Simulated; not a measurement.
The gradient vanishes at this geometry of H10Si5.

```xyz
15

Si     2.2426    -0.9531     2.0224
Si    -1.8543    -1.4597    -0.2397
Si    -0.8200     2.1999     0.3380
Si    -0.3268     0.2241    -0.8348
Si     1.8545    -0.4761    -0.3044
H      3.6887    -1.2982     1.6199
H     -1.6027    -2.7060    -1.0315
H     -1.6986    -1.7917     1.2129
H     -3.2678    -1.0257    -0.4747
H     -2.2322     2.6386     0.1038
H     -0.6343     1.9742     1.8074
H      0.0968     3.3074    -0.0822
H     -0.4701     0.4970    -2.3066
H      2.8367     0.5835    -0.7340
H      2.1873    -1.7144    -1.0967
```
Charge 0, spin multiplicity 1.

### Question
A frequency calculation with PBE/def2-TZVP, restricted follows. What does it show?

### Answer
First-order saddle, 176i cm⁻¹. Modes (cm⁻¹): 176i, 29, 46, 69, 83, 83, 89, 144, 258, 319, 366, 406, 434, 437, 463, 468, 542, 570, 599, 659, 671, 680, 827, 833, 858, 904, 905, 907, 909, 1965, 2087, 2101, 2116, 2144, 2147, 2157, 2159, 2160, 2163. The lowest imaginary mode moves mainly H6, H14, H15. Stepping along it and relaxing lowers the energy by 0.55 eV: it rearranges (formed Si1–Si4), and the point group is then C1 (minimum). Another start of this set ends 1.78 eV lower than the final point ([SiH2]1[SiH2][SiH2][SiH2][SiH2]1; C1).
